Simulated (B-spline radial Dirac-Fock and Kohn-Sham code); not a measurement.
**Electron momentum distribution of Am³⁺: Compton profiles**

System: Am³⁺, [Rn] 5f5 7s1 (an excited configuration).

Level of theory: the impulse approximation on relativistic Hartree-Fock (Dirac-Fock) wave functions, averaged over the configuration; a radial atomic solver. pz is in atomic units of momentum; subshell profiles are per electron, for a selection of subshells; open shells are spread over both j values by their weights.

```
 pz   J total   J 3p3/2   J 4s1/2   J 4p1/2   J 7s1/2
  0     10.54    0.0364     0.109    0.0684      1.17
0.1     10.45    0.0364     0.109    0.0684      1.09
0.2     10.20    0.0364     0.109    0.0684     0.898
0.3     9.870    0.0364     0.109    0.0684     0.648
0.4     9.516    0.0364     0.108    0.0684     0.417
0.5     9.182    0.0364     0.107    0.0684     0.248
0.6     8.878    0.0364     0.107    0.0684     0.152
0.8     8.306    0.0364     0.105    0.0684    0.0994
  1     7.710    0.0364     0.102    0.0684    0.0964
1.2     7.109    0.0364    0.0994    0.0683    0.0763
1.4     6.572    0.0364    0.0961    0.0681    0.0476
1.6     6.130    0.0364    0.0925    0.0680    0.0257
1.8     5.775    0.0364    0.0885    0.0677    0.0140
  2     5.477    0.0364    0.0842    0.0673   0.00959
2.5     4.816    0.0363    0.0730    0.0660   0.00847
  3     4.166    0.0362    0.0614    0.0638   0.00666
  4     3.079    0.0357    0.0403    0.0567   0.00193
  5     2.451    0.0349    0.0250    0.0467  0.000938
  7     1.818    0.0317    0.0126    0.0251  0.000642
 10     1.139    0.0237    0.0114   0.00750  0.000123
 15    0.5657    0.0100   0.00440   0.00481  7.28e-05
 20    0.3252   0.00330   0.00129   0.00295  1.57e-05
 30    0.1322   0.00158  0.000927  0.000405  9.16e-06
 40   0.06404   0.00129  0.000295  0.000276  3.08e-06
 60   0.02120  0.000396  3.70e-05  0.000158    < 1e-6
100  0.005119  3.13e-05  2.51e-05  2.41e-05    < 1e-6
```

J(0) = 10.54. The 6p3/2 subshell gives the largest part, 15 %.

Mean momentum ⟨p⟩ by subshell (a.u.): 1s1/2 119, 2s1/2 42.1, 2p1/2 54.4, 2p3/2 42.9, 3s1/2 20.7, 3p1/2 24.7, 3p3/2 21.2, 3d3/2 25.5, 3d5/2 24.5, 4s1/2 11.1, 4p1/2 12.5, 4p3/2 11.1, 4d3/2 12.5, 4d5/2 12.1, 4f5/2 13.3, 4f7/2 13.1, 5s1/2 5.62, 5p1/2 6.06, 5p3/2 5.39, 5d3/2 5.50, 5d5/2 5.31, 5f5/2 4.34, 5f7/2 4.24, 6s1/2 2.46, 6p1/2 2.52, 6p3/2 2.16, 7s1/2 0.994.

Values without a named source are computed, but for edge energies of neutral atoms, which are taken from tables.
